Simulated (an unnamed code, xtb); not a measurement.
Relative energy of two isomers of C4H3F3O

We compare a, `O=C/C=C\C(F)(F)F`, a singlet, with b, `C=C(C=O)C(F)(F)F`, a singlet. Both are isolated molecules in the gas phase, relaxed with PBE-D3(BJ)/def2-SVP, each in the lowest conformer that the search found.

Question: Estimate which is lower in electronic energy at CCSD(T)/def2-SVP + ΔMP2/def2-TZVPP, and by roughly how much.

Answer: The CCSD(T)/def2-SVP + ΔMP2/def2-TZVPP calculation puts structure b lower, by 9.4 kJ/mol.

Level by level:

```csv
level,geometry,E(b) − E(a) (kJ/mol),departure from the last row (kJ/mol),"job, with rough time for the two"
GFN2-xTB,GFN2-xTB,−0.3,+9.1,optimisation
HF/STO-3G,GFN2-xTB,−4.5,+4.9,"single point, 3.4 s"
r2SCAN-D4/def2-SVP,GFN2-xTB,−12.5,−3.1,"single point, 17 s"
PBE-D3(BJ)/def2-SVP,PBE-D3(BJ)/def2-SVP,−9.8,−0.4,"optimisation, 86 s"
HF/def2-SVP,PBE-D3(BJ)/def2-SVP,−14.8,−5.4,part of the CCSD(T) run
MP2/def2-SVP,PBE-D3(BJ)/def2-SVP,−14.9,−5.5,part of the CCSD(T) run
CCSD(T)/def2-SVP,PBE-D3(BJ)/def2-SVP,−14.4,−5.0,single point
CCSD(T)/def2-SVP + ΔMP2/def2-TZVPP,PBE-D3(BJ)/def2-SVP,−9.4,,"single point, 5.5 min"
```

As drawn, both hold the same kinds of bond in the same numbers.

GFN2-xTB finds them nearly level. The largest departure from CCSD(T)/def2-SVP + ΔMP2/def2-TZVPP is that of GFN2-xTB, 9.1 kJ/mol. The last row adds to CCSD(T) the change of the MP2 difference between the two basis sets, here +5.0 kJ/mol.

With thermal terms from frequencies at re-optimised GFN2-xTB minima (ideal gas, soft modes damped towards free rotors, one conformer each, 298.15 K, 1 atm): on the last row, ΔE + ΔZPE = −10.1, ΔH = −10.1, ΔG = −9.4 kJ/mol.

The correlated steps freeze 8 core orbitals. Programs: unnamed code, xtb 6.7.1; the last row on 2 threads of AMD EPYC (Zen 3) on a shared host.
